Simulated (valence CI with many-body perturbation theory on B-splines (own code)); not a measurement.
**Pa58+ in brief**

Method: relativistic CI+MBPT: five valence electrons over a frozen Dirac-Fock core [Ar] 3d10, a basis of 9 s, 9 p, 8 d, 6 f, 3 g, 1 h functions for each j, with the one-electron correlation potential Σ1, the two-electron term Σ2, the three-electron term Σ3, Breit, model QED; selected CI, second order for the rest (own B-spline code, finite nucleus).

The last digits are not significant, and no measured levels were compared; by estimate large intervals hold to a few tenths of a per cent, small ones and those within an open d or f shell to about a per cent. Among the levels kept, up to 350 cm⁻¹ of a level comes from second order outside the variational space, and about a tenth of that is noise between levels of different J, which matters for small intervals.

Levels are named by their leading jj configuration (3d3/2^4 stands for four electrons in 3d with j = 3/2), which in mixed levels can hold well under half, so a name can repeat and another be missing.

Rates and lifetimes use the calculated energies. Strong lines usually hold to 10 to 20 %, long lifetimes can be off by a factor of two.

(1) What is the ground level?

(2) Where does the other parity begin?

(3) How well does LS coupling describe the low levels?

(4) Among levels below 773.61 eV, which E1 lines absorb most strongly from the ground level?

(5) What is the ionisation energy?

(6) Name the longest-lived excited levels whose lifetime is computed, and their main decay.

(7) What are the static dipole polarisabilities of the lowest levels?

Results:

(1) (4s^2 4p1/2^2 4p3/2) J=3/2, composition 49 % 4s2 4p3 2P° + 27 % 4s2 4p3 2D° + 24 % 4s2 4p3 4S°, g = 1.340.

(2) At (4s^2 4p1/2^2 4d3/2) J=3/2, 216.32 eV.

(3) Among the lowest 20 levels the leading LS term, summed over configurations, holds 54 % on average. For single configurations the figures are 53 % in LS and 97 % in jj coupling. Terms mix most in the J = 5/2 level at 286.04 eV, where the leading one holds 34 %.

(4) to (4s^2 4p1/2 4p3/2 4d3/2) J=5/2 at 2.361 nm, f = 0.798; to (4s^2 4p1/2 4p3/2 4d3/2) J=3/2 at 2.348 nm, f = 0.730; to (4s 4p1/2^2 4p3/2^2) J=3/2 at 2.745 nm, f = 0.311.

(5) 3711.5 eV; NIST lists 3709 ± 6 eV (theoretical).

(6) (4s^2 4p1/2 4p3/2 4d5/2) J=9/2 at 565.78 eV lives 88.9 ns, mostly by E2 to (4s^2 4p1/2^2 4d5/2) J=5/2; (4s^2 4p1/2 4p3/2^2) J=5/2 at 290.10 eV lives 15.1 ns, mostly by M1 to (4s^2 4p1/2^2 4p3/2) J=3/2; (4s^2 4p1/2 4p3/2^2) J=1/2 at 299.42 eV lives 7.50 ns, mostly by M1 to (4s^2 4p1/2^2 4p3/2) J=3/2.

(7) (4s^2 4p1/2^2 4p3/2) J=3/2 0.0108 (tensor 0.00059) bohr³, of which the core gives 0.000737.

Cost: the run behind this needed 3.5 min (wall time) on one thread of Arm Neoverse V2. The host was shared with other jobs, which can slow a run.
